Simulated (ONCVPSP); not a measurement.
What one change does to a pseudopotential (uranium, ONCV)

```json
{
  "Element": "U (Z = 92)",
  "Generator": "ONCVPSP 4.0.1",
  "Type": "optimised norm-conserving Vanderbilt (ONCV)",
  "Functional": "PBE",
  "Relativity": "fully relativistic",
  "Frozen core": "[Xe] 4f14",
  "Valence charge": "24",
  "Reference configuration": "5d10 5f3 6s2 6p6 6d1 7s2",
  "Partial waves": "6s+7s: rc 2.85 bohr, ncon 4, nbas 7, qcut 5.1 1/bohr, 2 projectors; 6p: rc 2.55 bohr, ncon 3, nbas 7, qcut 4.6 1/bohr, 2 projectors, debl 3.1 Ha; 5d+6d: rc 1.20 bohr, ncon 4, nbas 9, qcut 10.9 1/bohr, 2 projectors; 5f: rc 1.65 bohr, ncon 5, nbas 10, qcut 8.4 1/bohr, 1 projector",
  "Local potential": "polynomial inside 1.00 bohr (lpopt 5, dvloc0 4 Ha)",
  "Core correction": "none"
}
```

Open shells are filled in proportion to 2j + 1.

Change: all radii scaled by about 0.90 (s 2.56, p 2.28, d 1.08, f 1.48 bohr); local potential polynomial inside 0.90 bohr (lpopt 5, dvloc0 4 Ha).

Cutoffs: the cutoffs (Ha) at which the residual kinetic energy of the hardest occupied pseudo-wave falls to 1 and 0.1 mHa per electron; they do not see the model core or the augmentation charge, which bear on the density cutoff. Errors are all-electron minus pseudo energies relative to the spin-unpolarised reference configuration.

Question: Predict the effect on cutoff, ghosts and configuration errors.

Answer: The potential gets harder (45 Ha and 137 Ha → 100 Ha and 183 Ha); both files keep a bound ghost (p, s); the errors of the 3 common tests hardly move. A smaller radius makes the pseudo-wave follow the all-electron one further in, where it bends more sharply, so more plane waves are needed.

| quantity | base | changed |
| --- | --- | --- |
| cutoff, loose | 45 Ha | 100 Ha |
| cutoff, tight | 137 Ha | 183 Ha |
| loose cutoff by channel | s 7.1 Ha, p 5.9 Ha, d 45 Ha, f 37 Ha | s 8.4 Ha, p 7.9 Ha, d 44 Ha, f 100 Ha |
| bound ghosts | s, p3/2, p1/2 | s, p3/2, p1/2 |
| GHOST(+) flags under 300 eV | f7/2 at 120.2 eV | none |
| tests with a reliable result | 3 of 4 | 3 of 4 |
| error for 5d10 5f3 6s2 6p6 6d1 7s1, meV [ΔE 6.72 eV] | -0.1 | -0.1 |
| error for 5d10 5f3 6s2 6p6 6d1 7s0, meV [ΔE 18.76 eV] | -1.4 | -1.3 |
| error for 5d10 5f3 6s2 6p6 6d1 7s1 7p1, meV [ΔE 3.12 eV] | +1.9 | +1.9 |

 A true bound ghost makes a file unfit for plane-wave use even where its test errors are small: the radial tests pick states by their node count and pass the ghost by.

Timing: of two timed runs behind this, the shorter took 12 s of wall time and the longer 13 s, on one thread (processor not recorded).
